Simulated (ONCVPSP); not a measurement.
Pseudopotentials across the periodic table

Generated with ld1.x 7.5 (TM, RRKJ, ultrasoft, PAW), atompaw 4.2 or ONCVPSP 4.0.1. The cutoff is in Ry: for ld1.x and atompaw files where the sum of valence levels is converged to 10 mRy in a Bessel basis, for ONCV files where the hardest occupied wave has 1 mHa per electron of residual kinetic energy. The error is the largest all-electron minus pseudo excitation energy over each file’s own four to seven test configurations (ionisations up to +4, promotions, holes and added fractions of an electron), all of which were solved. The labels leave out finer settings (local radius, basis sizes, second energies), which also bear on the numbers. Spin-polarised tests are not counted. The rows are a selection from randomly drawn settings: files with unsolved tests, undetermined cutoffs or missed reference levels are left out.

A true bound ghost makes a file unfit for plane-wave use even where its test errors are small: the radial tests pick states by their node count and pass the ghost by.

```tsv
element	potential	cutoff (Ry)	largest error (meV)	bound ghosts
P	ONCV, PBEsol, scalar-relativistic, rc 1.50/2.00/1.55 (spd), local smoothed, core correction yes, reference 3s2 3p3, qcut 5.6/4.7/5.7, projectors 2/1/1	22	-18	none
V	ONCV, PBE, scalar-relativistic, rc 2.20/2.05/1.35/2.25 (spdf), local d, core correction yes, reference 3d3 4s2, qcut 3.5/4.4/11.2/5.3, projectors 2/2/0/2	95	-650	s, p
Sr	ONCV, BLYP, scalar-relativistic, rc 3.15/2.35/3.45 (spd), local smoothed, core correction yes, reference 4p6 5s1, qcut 2.3/5/3.2, projectors 2/2/3	16	+11	none
Rh	ONCV, LDA (Perdew-Wang 92), scalar-relativistic, rc 1.65/1.10/1.95 (spd), local smoothed, core correction yes, reference 4s2 4p6 4d8 5s1, qcut 8.3/6.3/10, projectors 2/1/1	212	+41	none
Lu	ONCV, PW91, scalar-relativistic, rc 1.90/2.25/3.45/0.80 (spdf), local smoothed, core correction yes, reference 4f14 5s2 5p6 5d1 6s1, qcut 5/5.2/5.3/18.5, projectors 2/2/3/2	322	+101	s, p, d
Pb	ONCV, PBE, scalar-relativistic, rc 2.00/2.15/1.95 (spd), local smoothed, core correction no, reference 5d10 6s2, qcut 2.8/3.7/9.4, projectors 2/2/2	64	+133	s
Bi	ONCV, PBE, scalar-relativistic, rc 1.55/1.10/1.10 (spd), local d, core correction yes, reference 5s2 5p6 5d10 6s2, qcut 6.4/8.6/7.9, projectors 2/2/0	80	-898	none
Cm	ONCV, PBE, scalar-relativistic, rc 2.00/2.80/3.85/1.15 (spdf), local smoothed, core correction no, reference 5f7 6s2 6p6 6d2 7s1, qcut 5.3/4/4.6/8.6, projectors 2/3/1/1	394	-6.2	s, p, d
```

Task: Fill in the row for I: ONCV, PBE, scalar-relativistic, rc 1.30/1.25/1.05 (spd), local smoothed, core correction yes, reference 4s2 4p6 4d10 5s2 5p5, qcut 12.7/13.8/16.8, projectors 2/2/1.

Result: cutoff 112 Ry, largest error -14 meV, bound ghosts: none.

Time and hardware: 9 timed runs behind this took 2.8 to 10 s of wall time each (median 4.6 s), on one thread (processor not recorded).
